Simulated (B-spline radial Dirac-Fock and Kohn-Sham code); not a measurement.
# Total and shell-resolved photoionisation of Es³⁺

System: Es³⁺, configuration [Rn] 5f9 7p1 (an excited configuration).

The computed values come from an atomic code on a B-spline grid: the independent-particle Dirac-Slater model, thresholds from Dirac-Fock.

Computed thresholds (eV): K 138439.8, L1 26840.2, L2 25912.2, L3 20430.8, M1 7037.3, M2 6615.3, M3 5318.0, M4 4667.7, M5 4419.4, N1 1937.3, N2 1742.1, N3 1388.5, N4 1081.7, N5 1018.5, N6 612.7, N7 595.8, O1 487.0, O2 405.2, O3 315.9, O4 193.7, O5 180.2, O6 48.53, O7 46.51, P1 104.3, P2 76.67, P3 60.15, Q2 23.18, Q3 20.97.

```tsv
photon energy (eV)	total (b)	K (%)	L (%)	M (%)	N (%)	O (%)	P (%)	Q (%)
56	1.232e+07	–	–	–	–	99.4	–	0.6
60	1.479e+07	–	–	–	–	99.5	–	0.5
80	2.148e+07	–	–	–	–	91.6	8.3	0.2
299	555800	–	–	–	–	79.9	19.7	0.4
400	831500	–	–	–	–	91.2	8.7	0.2
553	830200	–	–	–	–	94.3	5.6	0.1
600	872700	–	–	–	10.3	84.9	4.7	0.1
1253.6	2.337e+06	–	–	–	86.3	13.0	0.6	0.0
5870	310700	–	–	72.3	22.6	4.7	0.4	0.0
15000	32510	–	–	74.1	20.4	4.9	0.6	0.0
19400	16830	–	–	74.1	20.3	4.9	0.7	0.0
34300	14570	–	73.8	19.3	5.3	1.3	0.2	0.0
70800	2216	–	74.6	18.6	5.1	1.3	0.2	0.0
100000	886.1	–	74.8	18.5	5.1	1.3	0.2	0.0
132000	423.1	–	74.8	18.4	5.1	1.4	0.3	0.0
150000	1183	74.5	19.1	4.7	1.3	0.3	0.1	0.0
```
